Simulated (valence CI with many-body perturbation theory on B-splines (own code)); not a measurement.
## No19+: electric-dipole lines

Computed by relativistic CI+MBPT: five valence electrons over a frozen Dirac-Fock core [Xe] 4f14 5d10, radial functions for each j: 7 s, 7 p, 7 d, 7 f, 4 g, 2 h, with the one-electron correlation potential Σ1 (screened to all orders), the two-electron term Σ2, the three-electron term Σ3, Breit, model QED; selected single and double excitations, second order for the rest, scaled by the run's own slope (own B-spline code, finite nucleus).

No measured spectrum was set against this ion. As an estimate, terms of the open shell hold to a few per cent of their energy, and close levels can change places; configurations with another count of f electrons can be misplaced by thousands of cm⁻¹. Among the levels kept, up to 1200 cm⁻¹ of a level comes from second order outside the variational space, and about a tenth of that is noise between levels of different J, which matters for small intervals.

Lines 1 to 50 of 553 in falling wavelength, among levels below 296200 cm⁻¹, chosen from the strongest by gf and those to the six lowest levels. Wavelengths and rates use the calculated energies, so an error of 2000 cm⁻¹ moves a line at 719.5 Å by 1.4 % and its rate by three times that or more. Electric multipoles are in the length gauge, E1 and E2 with the static RPA response of the core. Weak lines are less certain than strong ones. Lines between different terms over intervals too small for the method are left out, as are lines whose strength nearly cancels. Where a level lies close to another of its J and parity, the split of strength between their lines is uncertain. The highest levels of a list are the least certain.

Levels are named by their leading jj configuration (3d3/2^4 stands for four electrons in 3d with j = 3/2), which in mixed levels can hold well under half, so a name can repeat and another be missing. Letters in brackets count levels of one name in rising energy.

```csv
λ vac (Å),Upper,Lower,A (s⁻¹),log gf,Branch %
719.5,(5f5/2^4 6s) J=5/2,(5f5/2^2 5f7/2 6s^2) J=3/2 [b],3.84e+06,-2.75,15.4
718.1,(5f5/2^2 5f7/2 6s 6p1/2) J=11/2 [a],(5f5/2 5f7/2 6s^2 6p1/2) J=9/2 [b],1.66e+06,-2.81,0.1
714.0,(5f5/2 5f7/2^3 6s) J=7/2 [c],(5f7/2^3 6s^2) J=7/2,2.90e+06,-2.75,1.2
698.3,(5f5/2^2 5f7/2^2 6s) J=9/2 [c],(5f7/2^3 6s^2) J=9/2,1.56e+06,-2.94,4.7
698.1,(5f5/2^2 5f7/2^2 6s) J=11/2 [i],(5f5/2 5f7/2 6s^2 6p1/2) J=9/2 [b],2.00e+06,-2.76,0.5
696.7,(5f5/2^2 5f7/2^2 6s) J=13/2 [c],(5f7/2^3 6s^2) J=11/2,1.67e+06,-2.77,8.8
680.2,(5f5/2^4 6s) J=9/2,(5f5/2^2 5f7/2 6s^2) J=9/2 [a],3.93e+05,-3.56,23.6
672.9,(5f5/2^3 5f7/2 6s) J=9/2 [b],(5f5/2 5f7/2^2 6s^2) J=9/2 [a],1.91e+06,-2.89,36.3
671.8,(5f5/2^3 5f7/2 6s) J=17/2,(5f5/2 5f7/2^2 6s^2) J=15/2,1.13e+06,-2.86,51.3
665.9,(5f5/2^3 6s 6p1/2) J=9/2 [a],(5f5/2^2 6s^2 6p1/2) J=9/2,1.94e+06,-2.89,0.4
656.8,(5f5/2^2 5f7/2^2 6s) J=7/2 [e],(5f5/2^2 5f7/2 6s^2) J=7/2 [c],3.28e+06,-2.77,0.6
651.1,(5f5/2^2 5f7/2^2 6s) J=9/2 [k],(5f5/2 5f7/2 6s^2 6p1/2) J=7/2 [a],2.31e+06,-2.83,0.8
645.9,(5f5/2^2 5f7/2^2 6s) J=9/2 [l],(5f5/2 5f7/2 6s^2 6p1/2) J=7/2 [a],2.23e+06,-2.86,0.7
643.7,(5f5/2^2 5f7/2^2 6s) J=17/2 [b],(5f7/2^3 6s^2) J=15/2,1.33e+06,-2.83,11.3
643.3,(5f5/2^3 5f7/2 6s) J=15/2 [b],(5f5/2 5f7/2^2 6s^2) J=15/2,2.70e+06,-2.57,46.9
642.0,(5f5/2^2 5f7/2 6s 6p1/2) J=7/2,(5f5/2 5f7/2 6s^2 6p1/2) J=5/2 [a],3.72e+06,-2.74,0.6
639.7,(5f5/2^3 5f7/2 6s) J=7/2 [b],(5f5/2^2 5f7/2 6s^2) J=5/2 [b],4.35e+06,-2.67,33.8
634.6,(5f5/2^3 5f7/2 6s) J=7/2 [d],(5f5/2^2 6s^2 6p1/2) J=9/2,2.76e+06,-2.88,4.3
623.6,(5f5/2^2 5f7/2^2 6s) J=19/2 [a],(5f5/2 5f7/2^2 6s^2) J=17/2,2.91e+06,-2.47,100.0
618.3,(5f5/2^2 5f7/2^2 6s) J=9/2 [j],(5f5/2^2 5f7/2 6s^2) J=7/2 [c],7.62e+06,-2.36,11.0
617.9,(5f5/2^3 5f7/2 6s) J=9/2 [a],(5f5/2^2 5f7/2 6s^2) J=7/2 [a],5.58e+06,-2.50,48.8
616.6,(5f5/2^2 5f7/2^2 6s) J=7/2 [i],(5f5/2 5f7/2^2 6s^2) J=9/2 [c],4.51e+06,-2.69,5.9
615.0,(5f5/2^2 5f7/2^2 6s) J=17/2 [b],(5f5/2 5f7/2^2 6s^2) J=17/2,1.66e+06,-2.77,14.1
614.3,(5f5/2^3 5f7/2 6s) J=13/2 [c],(5f5/2 5f7/2^2 6s^2) J=11/2 [a],6.14e+06,-2.31,60.3
613.2,(5f5/2^3 6s 6p1/2) J=7/2,(5f5/2^2 6s^2 6p1/2) J=5/2,2.82e+06,-2.90,0.1
612.4,(5f5/2^4 6s) J=3/2,(5f5/2^3 6s^2) J=5/2,3.91e+06,-3.06,22.1
603.1,(5f5/2^3 5f7/2 6s) J=7/2 [a],(5f5/2^2 5f7/2 6s^2) J=7/2 [a],4.06e+06,-2.75,36.5
602.8,(5f5/2^3 5f7/2 6s) J=15/2 [c],(5f5/2 5f7/2^2 6s^2) J=15/2,2.07e+06,-2.74,33.3
602.5,(5f5/2^2 5f7/2^2 6s) J=11/2 [c],(5f5/2 5f7/2^2 6s^2) J=9/2 [b],2.09e+06,-2.86,11.9
599.9,(5f5/2^4 6s) J=5/2,(5f5/2^3 6s^2) J=5/2,1.19e+06,-3.41,4.8
596.5,(5f5/2^2 5f7/2^2 6s) J=17/2 [a],(5f5/2 5f7/2^2 6s^2) J=15/2,2.32e+06,-2.65,44.6
596.3,(5f5/2^2 5f7/2^2 6s) J=9/2 [a],(5f5/2^2 5f7/2 6s^2) J=9/2 [b],2.98e+06,-2.80,23.3
595.3,(5f5/2^2 5f7/2^2 6s) J=17/2 [c],(5f5/2 5f7/2^2 6s^2) J=17/2,1.77e+06,-2.77,84.0
594.2,(5f5/2^3 6s 6p1/2) J=9/2 [b],(5f5/2^2 6s^2 6p1/2) J=7/2,4.19e+06,-2.65,0.3
593.9,(5f5/2^3 5f7/2 6s) J=11/2 [c],(5f5/2^2 5f7/2 6s^2) J=11/2 [b],7.26e+06,-2.34,48.7
592.5,(5f5/2^2 5f7/2^2 6s) J=15/2 [b],(5f5/2 5f7/2^2 6s^2) J=13/2 [b],1.41e+06,-2.92,26.2
590.4,(5f5/2^3 5f7/2 6s) J=9/2 [a],(5f5/2^2 5f7/2 6s^2) J=9/2 [a],2.93e+06,-2.81,25.6
589.9,(5f5/2^2 5f7/2^2 6s) J=5/2 [j],(5f5/2 5f7/2^2 6s^2) J=7/2 [c],5.02e+06,-2.80,1.6
589.6,(5f5/2^2 5f7/2^2 6s) J=15/2 [d],(5f7/2^3 6s^2) J=15/2,3.76e+06,-2.50,39.1
588.4,(5f5/2^2 5f7/2 6s 6p1/2) J=11/2 [b],(5f5/2 5f7/2 6s^2 6p1/2) J=9/2 [a],1.83e+06,-2.94,0.1
581.5,(5f5/2^2 5f7/2^2 6s) J=17/2 [d],(5f7/2^3 6s^2) J=15/2,5.84e+06,-2.27,65.7
581.0,(5f5/2 5f7/2^3 6s) J=11/2 [a],(5f5/2 5f7/2^2 6s^2) J=9/2 [c],6.77e+06,-2.39,19.7
580.7,(5f5/2^3 6s 6p1/2) J=1/2,(5f5/2^2 6s^2 6p1/2) J=3/2,1.63e+07,-2.78,0.9
577.8,(5f5/2^3 5f7/2 6s) J=7/2 [b],(5f5/2^2 5f7/2 6s^2) J=5/2 [a],4.35e+06,-2.76,33.8
576.9,(5f5/2^3 5f7/2 6s) J=7/2 [a],(5f5/2^2 5f7/2 6s^2) J=9/2 [a],2.92e+05,-3.93,2.6
575.2,(5f5/2^3 5f7/2 6s) J=9/2 [c],(5f5/2^2 5f7/2 6s^2) J=9/2 [b],3.64e+06,-2.74,16.5
573.8,(5f5/2^3 5f7/2 6s) J=7/2 [d],(5f5/2 5f7/2^2 6s^2) J=9/2 [a],3.08e+06,-2.91,4.8
569.8,(5f5/2^2 5f7/2^2 6s) J=7/2 [d],(5f5/2 5f7/2^2 6s^2) J=7/2 [b],4.73e+06,-2.73,19.6
568.8,(5f5/2^4 6s) J=3/2,(5f5/2^3 6s^2) J=3/2,9.78e+06,-2.72,55.3
566.5,(5f5/2^3 5f7/2 6s) J=15/2 [b],(5f5/2^2 5f7/2 6s^2) J=15/2,2.69e+06,-2.68,46.6
```

The calculation behind this took 29 min (wall time) on one thread of Intel Xeon at 2.3 GHz. The host was shared with other jobs.
